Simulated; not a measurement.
Cost and result up the ladder for Ru2(CO)6Te2 (Te2Ru2C6O6) (16 atoms). Total charge 0; singlet. Geometry: PBE-D4/def2-SVP.

```xyz
16

Ru    0.896    0.152    1.163
C    -0.556    1.006    1.998
O    -1.453    1.530    2.518
C     2.107    0.138    2.634
O     2.835    0.178    3.537
C     1.506    1.708    0.302
O     1.889    2.667   -0.229
Ru   -0.596   -0.822   -1.072
C    -1.250   -2.049   -2.374
O    -1.678   -2.760   -3.186
C    -2.235   -0.084   -0.522
O    -3.250    0.367   -0.182
C    -0.168    0.608   -2.217
O     0.099    1.486   -2.928
Te    1.955   -1.715   -0.557
Te   -0.102   -2.411    1.117
```

The program on 4 threads of Arm Neoverse V1 on a shared host. Times are rough, and most runs start from the orbitals of an earlier one. No level here is sound enough to serve as a yardstick. Binding counts from free atoms at the same level (Ru quintet, C triplet, O triplet, Te triplet; other spins of the atoms weren't run), without zero-point energy or a counterpoise term.

In the def2 sets Ru, Te take a core potential; there is no spin–orbit coupling. Correlated methods freeze 20 core orbitals; core or outer-core shells of Ru, Te are correlated, in sets that lack core-valence functions.

Run but left out: HF/STO-3G (restricted singlet, unstable in another Hartree–Fock run and untested here); MP2/def2-SVP (restricted singlet, unstable towards broken spin symmetry).

Correlated methods converge slowly with the basis, most of all in double-zeta sets.

| level | functions | wall time | binding energy per atom (eV) | remarks |
| --- | --- | --- | --- | --- |
| PBE-D4/def2-SVP | 282 | 11 s | 6.08 | – |
| PBE0-D4/def2-SVP | 282 | 21 s | 5.62 | restricted SCF unstable in HF |
| r2SCAN-D4/def2-SVP (with forces) | 282 | 26 s | 5.71 | restricted SCF unstable in HF |
| RPA@PBE/def2-SVP | 282 | 42 s | 5.02 | – |
